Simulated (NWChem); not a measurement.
Species: C4H2O3; SMILES C#CC1OC(=O)O1

```xyz
9

C      0.6127     2.7888     0.0000
C      0.0523     1.7212     0.0000
C     -0.6751     0.4701     0.0000
O     -0.2657    -0.4714    -1.0229
C      0.0924    -1.3207     0.0000
O      0.5432    -2.4159     0.0000
O     -0.2657    -0.4714     1.0229
H      1.1282     3.7234     0.0000
H     -1.7603     0.5998     0.0000
```
Atoms are numbered in this order, from 1.

Program: NWChem. Pople sets run with spherical d functions. The geometry was optimised at B3LYP/6-31G* (spherical d). Atomic charges in e: unrestrained fits to the electrostatic potential beside Mulliken populations; buried atoms are poorly determined by the fit.

Problem. Estimate the computed values for Hartree-Fock/6-31G*. Quantities: ESP C1; Mulliken C1; ESP C2; Mulliken C2; ESP C3; Mulliken C3; ESP O4; Mulliken O4; ESP C5; Mulliken C5; relative RMS misfit of the potential (%).

Solution. The ESP C1 comes out as -0.30, the Mulliken C1 is -0.40 and the ESP C2 is -0.19. The Mulliken C2 comes out as 0.11 and the ESP C3 comes out as 0.92. The Mulliken C3 is 0.41. The ESP O4 is -0.59 and the Mulliken O4 is -0.63. The ESP C5 comes out as 1.03. The Mulliken C5 is 1.08. The relative RMS misfit of the potential (%) is 17.
